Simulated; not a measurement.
Consider the ligand exchange at the Si–C bond: `CC([SiH3])CCl` + `CNCF` → `CN([SiH3])CF` + `CCCCl`.

Computed with an electronic-structure code on PBE0-D4/def2-TZVP structures; ΔE is electronic, products minus reactants. CBS: MP2 limit from def2 TZ/QZ plus the TZ coupled-cluster correction, frozen cores. One conformer a species, not always the lowest.

`CC([SiH3])CCl`:

```xyz
14

C     0.742   -0.584   -1.178
C    -0.194    0.240   -0.300
Si   -1.212   -0.883    0.832
C     0.534    1.270    0.532
Cl    1.374    2.503   -0.469
H     1.309    0.061   -1.853
H     0.188   -1.303   -1.786
H     1.461   -1.144   -0.572
H    -0.918    0.765   -0.936
H    -2.158   -0.080    1.654
H    -0.309   -1.637    1.743
H    -1.981   -1.850    0.006
H    -0.145    1.830    1.175
H     1.308    0.812    1.151
```

`CNCF`:

Z-matrix (Å, degrees):
```
C
N 1 1.449
H 1 1.096 2 113.8
H 1 1.093 2 109.0 3 120.6
H 1 1.091 2 109.5 3 -121.9
C 2 1.397 1 116.4 3 -64.1
H 2 1.010 1 112.3 3 66.8
F 6 1.411 2 113.7 1 63.1
H 6 1.092 2 110.4 1 -177.9
H 6 1.093 2 110.2 1 -55.3
```

`CN([SiH3])CF`:

```xyz
13

C     0.732   -1.277   -0.093
N    -0.121   -0.104   -0.160
Si   -0.923    0.447    1.274
C     0.119    0.759   -1.237
F     1.306    1.497   -1.087
H     1.766   -1.033    0.174
H     0.344   -1.978    0.649
H     0.741   -1.788   -1.061
H    -0.007    0.977    2.323
H    -1.652   -0.709    1.860
H    -1.861    1.520    0.860
H     0.242    0.197   -2.169
H    -0.686    1.491   -1.333
```

`CCCCl`:

Z-matrix (Å, degrees):
```
C
C 1 1.517
H 1 1.091 2 111.0
H 1 1.092 2 111.0 3 120.1
H 1 1.094 2 111.1 3 -120.0
C 2 1.511 1 114.0 3 61.1
H 2 1.094 1 110.4 3 -61.9
H 2 1.097 1 109.9 3 -179.2
Cl 6 1.790 2 112.2 1 -64.7
H 6 1.089 2 111.6 1 176.4
H 6 1.091 2 111.6 1 54.3
```

```
             level  ΔE (kJ/mol)
CCSD(T)/def2-TZVPP        -52.5
      HF/CBS(def2)        -64.4
```

(1) What does CCSD(T)/CBS give? (Best estimate.)

Largest T1 diagnostic among the species: 0.011.

## Answers

(1) Computed: -51.9 kJ/mol. The listed levels differ from it by -0.6, -12.5 kJ/mol.

From PBE to PBE0 (25 % exact exchange), in def2-TZVPP and without D4, ΔE moves by −3.2 kJ/mol. In def2-TZVPP, CCSD(T) changes the Hartree–Fock value by +10.9 kJ/mol (the triples alone add +1.8 kJ/mol) and MP2 changes it by +9.8 kJ/mol.

CCSD(T)/CBS has its own doubt, a few kJ/mol and more with outer-core shells, so smaller differences from it don't rank the levels.

Wall-clock times of runs on species here (10 to 14 atoms): PBE0-D4/def2-TZVPP single point (4 runs), 2.5 to 4.2 s each on 2 to 4 threads; PBE0-D4/def2-TZVP relaxation (4 runs), 18 to 41 s each on 2 to 4 threads; PBE0-D4/def2-TZVP vibrational analysis (2 runs), 1.8 to 3.3 min each on 2 threads; CCSD(T)/def2-TZVPP single point (4 runs), 72 s to 11 min each on 2 to 4 threads. They ran on various AMD EPYC and Arm Neoverse processors. The hosts were shared, so the times are rough. The program was a development build.
